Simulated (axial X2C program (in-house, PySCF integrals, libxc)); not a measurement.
# Spin–orbit effects down a group: molecules with B (ions), PBE0

Calculated with an in-house relativistic program for diatomic molecules, spin-free (one-electron X2C) or two-component (2c: spin–orbit coupling with atomic mean-field Coulomb and Gaunt terms, which also bring small scalar terms), in Dyall basis sets with cores contracted in-house; open shells are unrestricted.

Basis sets: B dyall-v3z, Cs dyall-cv3z, Fr dyall-cv3z, H dyall-v3z, K dyall-v3z, Li dyall-cv3z, Na dyall-cv3z, Rb dyall-cv3z.

```
molecule   spin-free state  Re (Å)  ωe (cm⁻¹)  De (eV)  2c state  Re 2c (Å)  ωe 2c (cm⁻¹)  De 2c (eV)
     BH⁺  M_S = 1/2, Λ = 0   1.207     2531.5     2.62   Ω = 1/2      1.208        2531.4        2.62
    LiB⁺  M_S = 1/2, Λ = 0   2.462      338.9     0.89   Ω = 1/2      2.463         338.9        0.89
    NaB⁺  M_S = 1/2, Λ = 0   2.843      210.9     0.62   Ω = 1/2      2.843         210.9        0.62
     KB⁺  M_S = 1/2, Λ = 0   3.343      148.7     0.37   Ω = 1/2      3.343         148.7        0.37
    RbB⁺                 ?       ?          ?        ?         ?          ?             ?           ?
    CsB⁺  M_S = 1/2, Λ = 0   3.731      113.5     0.27   Ω = 1/2      3.730         113.7        0.27
    FrB⁺  M_S = 1/2, Λ = 0   3.798      109.9     0.26   Ω = 1/2      3.786         110.9        0.26
```

Problem. Estimate the 2c Re and ωe of RbB⁺ as the mean of its neighbours in the table.

Solution. Re ≈ 3.537 Å, ωe ≈ 131.2 cm⁻¹. The PBE0 runs give the row below, so the estimate misses by 0.020 Å and 2.9 cm⁻¹.

```csv
molecule,spin-free state,Re (Å),ωe (cm⁻¹),De (eV),2c state,Re 2c (Å),ωe 2c (cm⁻¹),De 2c (eV)
RbB⁺,"M_S = 1/2, Λ = 0",3.517,128.2,0.32,Ω = 1/2,3.517,128.3,0.32
```

Fragments in 2c: B+ + H, B + Li+, Na+ + B, K+ + B, Rb+ + B, Cs+ + B, Fr+ + B. Each entry is the lowest single determinant of a limited PBE0 search at one distance. De goes to single-determinant-based atoms at the same level (for ions the charge split of lowest energy) and is withheld (n/a) where an atom does not fit its ground term or J level. Main or longest-lived isotopes. One determinant is a doubtful description, or other states lie close, for KB⁺, RbB⁺, CsB⁺, FrB⁺; these need not be ground states, and all values refer to the states named. Some light 2c atoms are not at their ground J level, so De misses part of their lowering (0.04 eV or less). The functionals have no current term, which raises determinants with orbital currents.

Timing: 14 timed runs behind this (inputs of 2 atoms) took 0.65 to 20 s of wall time each (median 2.3 s), on one thread of various AMD EPYC, Arm Neoverse and Intel Xeon processors (where recorded). Some hosts were shared with other jobs, which can slow a run.
